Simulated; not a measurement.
Tuning the range parameter of LC-ωPBE so that −HOMO meets the ionisation energy; basis def2-SVP. System: cis-TiMe2(acac)2 (C12H20O4Ti). Total charge 0; singlet. Geometry: PBE-D4/def2-SVP. The ionised state is a doublet.

Geometry of the singlet:

```xyz
37

Ti   -1.159    0.434   -0.529
C    -1.857    2.121    0.517
H    -2.400    2.732   -0.236
H    -1.057    2.723    0.987
H    -2.565    1.757    1.293
C    -2.607    0.306   -2.033
H    -2.523    1.155   -2.743
H    -3.621    0.310   -1.576
H    -2.474   -0.648   -2.588
O     0.325    0.524    1.190
C     0.484   -0.311    2.116
C     1.614   -0.075    3.100
C    -0.360   -1.460    2.316
C    -1.498   -1.718    1.558
C    -2.397   -2.891    1.847
O    -1.875   -0.972    0.558
H     2.113   -1.022    3.387
H     2.346    0.628    2.663
H     1.207    0.377    4.029
H    -0.130   -2.136    3.151
H    -2.048   -3.491    2.707
H    -2.460   -3.537    0.947
H    -3.426   -2.527    2.046
O     0.047    1.740   -1.457
C     1.302    1.742   -1.723
C     1.876    3.064   -2.166
C     2.107    0.586   -1.661
C     1.545   -0.686   -1.416
C     2.364   -1.941   -1.584
O     0.322   -0.854   -1.075
H     2.945    2.998   -2.438
H     1.295    3.447   -3.029
H     1.749    3.803   -1.348
H     3.167    0.659   -1.939
H     3.421   -1.733   -1.830
H     1.920   -2.565   -2.388
H     2.309   -2.540   -0.652
```

```csv
ω (1/bohr),HOMO (eV),LUMO (eV),vertical IE (eV),HOMO + IE (eV)
0.1,-6.51,-1.28,7.37,0.86
0.15,-7.13,-0.77,7.53,0.40
0.2,-7.66,-0.39,7.72,0.05
0.3,-8.48,0.10,8.05,-0.43
```

(1) Where does the tuning condition hold?

## Answers

(1) Near ω = 0.21 bohr⁻¹, by linear interpolation.

Run times: 8 timed runs behind this (inputs of 37 atoms) took 9.1 to 14 s of wall time each (median 11 s), on one NVIDIA H100 GPU, with 2 threads of AMD EPYC 7R13. Launch command: `dft run in.yaml --threads 2 --pin off --events-out ev --progress --plain --max-ram 22528MiB --backend cuda --devices 0, --max-vram 18GiB`. The hosts and some GPUs were shared, and the program was a development build.
